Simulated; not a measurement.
Task: The mean radii <r> (bohr) of the occupied orbitals of an atom or ion are listed with their occupations. Calculated with a radial shooting solver on a logarithmic mesh with Libxc functionals: Dirac Kohn-Sham, relativistic LDA (MacDonald-Vosko exchange, VWN5 correlation), spin-unpolarised, spherical densities, finite nucleus; Fermi nuclear charge, rms radius of each element as measured or else 0.836 A^(1/3) + 0.57 fm.

orbital     occ.      <r>
1s1/2          2  0.01208
2s1/2          2  0.04975
2p1/2          2  0.03974
2p3/2          4  0.05105
3s1/2          2   0.1300
3p1/2          2   0.1214
3p3/2          4   0.1416
3d3/2          4   0.1214
3d5/2          6   0.1272
4s1/2          2   0.2803
4p1/2          2   0.2770
4p3/2          4   0.3157
4d3/2          4   0.3090
4d5/2          6   0.3200
4f5/2          6   0.3024
4f7/2          8   0.3077
5s1/2          2   0.5687
5p1/2          2   0.5852
5p3/2          4   0.6665
5d3/2          4   0.7273
5d5/2          6   0.7551
6s1/2          2    1.246
6p1/2          2    1.376
6p3/2          4    1.623
5f5/2    4.71429    1.047
5f7/2    6.28571    1.078

Name the element and its charge. Open shells, if any, are shared by 2j + 1.

Result: Z = 100, fermium, charge +3: Fm3+ in [Rn] 5f11. The 1s radius gives Z: for a bare nucleus <r> = (2 gamma + 1)/(2Z) with gamma = sqrt(1 - (Z/c)^2), 0.01184 bohr for Z = 100, and screening makes it slightly larger (0.01208 here). The occupations add up to 97, and the charge is Z minus that.

The run behind this took 0.36 s of wall time on one thread of Intel Xeon Platinum 8259CL. The host was shared with other jobs, which can slow a run.
